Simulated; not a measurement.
Values are calculated unless marked as measured or tabulated.
Exchange energies: the exact (Fock) value of the Kohn-Sham orbitals and density-functional approximations, as 100 (|E| - |E exact|)/|E exact|, negative where the magnitude is too small. Species: Rn [Rn]; Li+ [He]; Cu+ [Ar] 3d10. Level of theory: non-relativistic Kohn-Sham, PBE, spin-polarised, spherical densities, point nucleus (a radial shooting solver on a logarithmic mesh with Libxc functionals). Every spin shell is full or empty, so the densities are truly spherical. Functionals are evaluated on that one density, not self-consistently.

\begin{tabular}{lrrr}
functional & Rn & Li+ & Cu+ \\ \hline
exact (hartree) & -387.363 & -1.63932 & -65.4632 \\
LDA & -3.72 & -13.90 & -5.71 \\
B88 & +0.02 & -0.20 & +0.46 \\
RPBE & -0.27 & +0.35 & +0.29 \\
WC & -0.64 & -3.42 & -0.69 \\
EV93 & -0.58 & +4.64 & +0.64 \\
APBE & +0.19 & +0.23 & +0.89 \\
revTPSS & -0.93 & +0.31 & -0.36 \\
Tao-Mo & -0.87 & +0.51 & -0.20 \\
\end{tabular}

Cost: 3 timed runs behind this took 0.08 to 0.32 s of wall time each, on one thread (processor not recorded).
